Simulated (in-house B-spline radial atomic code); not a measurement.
# RPA and G0W0 on HSE06: the polonium ion Po⁶⁺

Configuration [Xe] 4f14 5d10, mean-field start HSE06. Computed with a B-spline radial code for spherical atoms: all electrons, scalar-relativistic (spin-free one-electron X2C), finite nucleus, each spin shell either full or empty, empty states to l = 9 with an (l + 1/2)⁻⁴ tail; G0W0 by contour deformation at full frequency.

Without the two-electron picture change, the correlation of inner shells comes somewhat too large for so heavy an element.

Command:
```bash
python run_gw.py task.json out
```
Settings (radii: box in bohr, nucleus in fm):
```
Z                        84
electrons                78
configuration            [Xe] 4f14 5d10
hamiltonian              x2c
method                   hse06
lmax                     9
rms_radius               5.5628
spin_polarised           False
box_radius               9.29
intervals                66
```

Time taken, with all properties: 7.5 s on 1 thread of Arm Neoverse N1 (shared host).

Energies (hartree):

```csv
term,value
mean-field total,-22189.49901
Hartree-Fock functional on these orbitals,-22183.95232
direct second order,-7.8526
second-order exchange,1.9505
SOSEX correction,1.8557
```

Task: What is the RPA correlation energy, and what remains with SOSEX?

Result: RPA gives -7.0202 hartree (-2.45 eV per electron); RPA + SOSEX gives -5.1645, and the second-order doubles -5.9021 hartree (no singles). SOSEX takes back 26 % of the RPA value.

Quasi-particle levels (eV):

| level | occupied | mean field | Σx - vxc | Σc | QP weight | G0W0 |
| --- | --- | --- | --- | --- | --- | --- |
| 5d | yes | -103.33 | -7.28 | ? | ? | ? |
| 6s | no | -75.95 | 7.09 | -2.55 | 0.978 | -71.41 |

G0W0 = mean field + (Σx - vxc) + Σc, with Σc (partial-wave tail included) taken at the quasi-particle energy. Only the outer levels were computed. Levels of low weight are left out.

Task: Where does G0W0 put 5d?

Result: At -111.02 eV, with Σc = -0.41 eV and a quasi-particle weight of 0.965. The tabulated removal energy is 108 ± 2 eV (NIST, tabulated theory); the calculation leaves out spin-orbit coupling, Breit and QED terms, and what these don't explain is the method's own error.
